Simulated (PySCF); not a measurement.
## How methods differ on the ionisation energy of Rf⁶⁸⁺

Rf⁶⁸⁺ [Kr] (1S) → Rf⁶⁹⁺ [Ar] 3d10 4s2 4p5 (2P), as a difference of total energies. Calculation: PySCF 2.14, in an even-tempered Gaussian basis (17 s from 12 bohr⁻², ratio 2.5; 14 p from 16 bohr⁻², ratio 2.5; 7 d from 28 bohr⁻², ratio 2.5; 4 f from 76 bohr⁻², ratio 2.7; 4 g from 110 bohr⁻², ratio 2.7); scalar relativity by spin-free X2C-1e. Correlated levels: outer shells: [Ne] frozen; virtual orbitals above 40 to 60 times the deepest correlated orbital energy dropped. The calculations carry no spin-orbit coupling.

| method | ionisation energy (eV) |
| --- | --- |
| UHF | 5292.7 |
| LDA | 5294.3 |
| PBE | 5293.6 |
| PBE0 | 5293.9 |
| r2SCAN | 5294.8 |
| M06-2X | 5295.0 |
| B97-3 | 5294.0 |
| MP2 (outer shells) | 5294.5 |
| SCS-MP2 (outer shells) | 5294.3 |

A first-order spin-orbit estimate (lowest level to lowest level, LS coupling) adds -169.9 eV.

Breit and QED terms and the two-electron picture change are absent.

For comparison: 5130 ± 50 eV (theoretical estimate listed by NIST; NIST Atomic Spectra Database, ionization energies).
